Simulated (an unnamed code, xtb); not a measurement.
# Relative energy of two isomers of C7H5ClO

We compare I, `O=c1cccccc1Cl`, a singlet, with II, `O=C(Cl)c1ccccc1`, a singlet. Both are isolated molecules in the gas phase, relaxed with B3LYP-D3(BJ)/def2-SVP; the shapes shown needn't be the lowest conformers.

I (Å):

```yaml
atoms:
  - { symbol: C, position_ang: [-0.2016, 2.4017, -1.0020] }
  - { symbol: C, position_ang: [1.2327, 2.5289, -0.7076] }
  - { symbol: C, position_ang: [2.3326, 1.8535, -1.1482] }
  - { symbol: C, position_ang: [2.4321, 0.7675, -2.0720] }
  - { symbol: C, position_ang: [1.4091, 0.1503, -2.7370] }
  - { symbol: C, position_ang: [0.0092, 0.4270, -2.6799] }
  - { symbol: C, position_ang: [-0.6828, 1.3635, -1.9611] }
  - { symbol: Cl, position_ang: [-2.4091, 1.3889, -2.1632] }
  - { symbol: O, position_ang: [-0.9959, 3.1531, -0.4551] }
  - { symbol: H, position_ang: [1.3976, 3.3374, 0.0109] }
  - { symbol: H, position_ang: [3.2872, 2.1922, -0.7330] }
  - { symbol: H, position_ang: [3.4421, 0.3948, -2.2628] }
  - { symbol: H, position_ang: [1.6823, -0.6687, -3.4083] }
  - { symbol: H, position_ang: [-0.6125, -0.2119, -3.3122] }
```

II (Å):

```csv
atom,x (Å),y (Å),z (Å)
C,-0.8820,2.2625,-0.5247
C,0.2556,1.7093,-1.3047
C,1.5259,2.3029,-1.3587
C,2.5369,1.7134,-2.1178
C,2.2877,0.5332,-2.8246
C,1.0223,-0.0622,-2.7737
C,0.0089,0.5214,-2.0178
Cl,-0.5176,3.7942,0.3781
O,-1.9718,1.7904,-0.4530
H,1.7125,3.2225,-0.8053
H,3.5244,2.1779,-2.1576
H,3.0826,0.0749,-3.4179
H,0.8273,-0.9842,-3.3258
H,-0.9845,0.0736,-1.9645
```

Runs give these differences E(II) − E(I): GFN2-xTB −1.382 eV; HF/STO-3G −2.241 eV (at GFN2-xTB geometries); r2SCAN-D4/def2-SVP −1.551 eV (at GFN2-xTB geometries).

**Question.** Estimate E(II) − E(I) at the level CCSD(T)/def2-SVP + ΔMP2/def2-TZVPP.

**Answer.** Calculated at CCSD(T)/def2-SVP + ΔMP2/def2-TZVPP: E(II) − E(I) = −1.510 eV, so structure II lies lower.

The same difference at several levels:

```csv
level,geometry,E(II) − E(I) (eV),departure from the last row (eV),"job, with rough time for the two"
GFN2-xTB,GFN2-xTB,−1.382,+0.127,optimisation
HF/STO-3G,GFN2-xTB,−2.241,−0.732,"single point, 0.52 s"
r2SCAN-D4/def2-SVP,GFN2-xTB,−1.551,−0.041,"single point, 4.9 s"
B3LYP-D3(BJ)/def2-SVP,B3LYP-D3(BJ)/def2-SVP,−1.537,−0.027,"optimisation, 48 s"
HF/def2-SVP,B3LYP-D3(BJ)/def2-SVP,−1.732,−0.222,part of the CCSD(T) run
MP2/def2-SVP,B3LYP-D3(BJ)/def2-SVP,−1.729,−0.220,part of the CCSD(T) run
CCSD(T)/def2-SVP,B3LYP-D3(BJ)/def2-SVP,−1.591,−0.081,single point
CCSD(T)/def2-SVP + ΔMP2/def2-TZVPP,B3LYP-D3(BJ)/def2-SVP,−1.510,,"single point, 2.6 min"
```

As drawn, II has 6 C∷C in place of 3 C–C, 3 C=C (∷ is an aromatic bond). Structure I has a 7-membered ring, II a 6-membered ring (with an aromatic ring).

None of the levels shown reverses the order. The largest departure from CCSD(T)/def2-SVP + ΔMP2/def2-TZVPP is that of HF/STO-3G, 0.732 eV. The last row adds to CCSD(T) the change of the MP2 difference between the two basis sets, here +0.081 eV.

With thermal terms from frequencies at re-optimised GFN2-xTB minima (ideal gas, soft modes damped towards free rotors, one conformer each, 298.15 K, 1 atm): on the last row, ΔE + ΔZPE = −1.491, ΔH = −1.494, ΔG = −1.491 eV.

The correlated steps freeze 13 core orbitals. Codes used: unnamed code, xtb 6.7.1; the last row on 4 threads of Arm Neoverse V1 on a shared host.

Wall time of the runs with 14 atoms in the input: unnamed code (10 runs), 0.24 to 60 s each. They ran on 4 threads of Arm Neoverse V1. Each time covers all that its run computed. The machines were shared with other jobs. The unnamed code was a development build.
